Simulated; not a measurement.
Np91+, 2 electrons, occupied as [He].

All-electron calculation, scalar-relativistic Kohn-Sham, PBE, spin-unpolarised, spherical densities, point nucleus. Program: a radial shooting solver on a logarithmic mesh with Libxc functionals.

Energy parts (eV):
total: -269432.22
kinetic: 366299.50
electron-nucleus: -637676.42
Hartree: 3918.45
exchange-correlation: -1973.75

Orbitals (lengths in bohr, moments of r in powers of bohr; <r^-3> diverges for s and p1/2):
| orbital | occ. | eigenvalue (eV) | <r^-3> | <r^2> |
|---|---|---|---|---|
| 1s | 2 | -133020.7 | - | 0.0002507 |
| 2s | 0 | -34010.18 | - | 0.003470 |
| 2p | 0 | -30321.02 | 56280 | 0.003017 |

The highest occupied level is 1s at -133021 eV. For comparison, the ionisation energy in NIST's Atomic Spectra Database is 132911 eV (theoretical). In exact Kohn-Sham theory the highest level is minus the ionisation energy; the functional's error, spin-orbit coupling or QED terms that a run lacks, the filling of open shells and the uncertainty of a tabulated value can all part the two. Summed over all electrons, <r^2> = 0.0005013 bohr^2, which gives a Langevin (diamagnetic) susceptibility term of -0.000397 x 10^-6 cm^3/mol. The density falls to 0.001 e/bohr^3 at r = 0.10 bohr.

Beside tabulated values, note that scalar-relativistic runs lack spin-orbit coupling.

Cost: the calculation behind this needed 0.03 s (wall time) on one thread (processor not recorded).
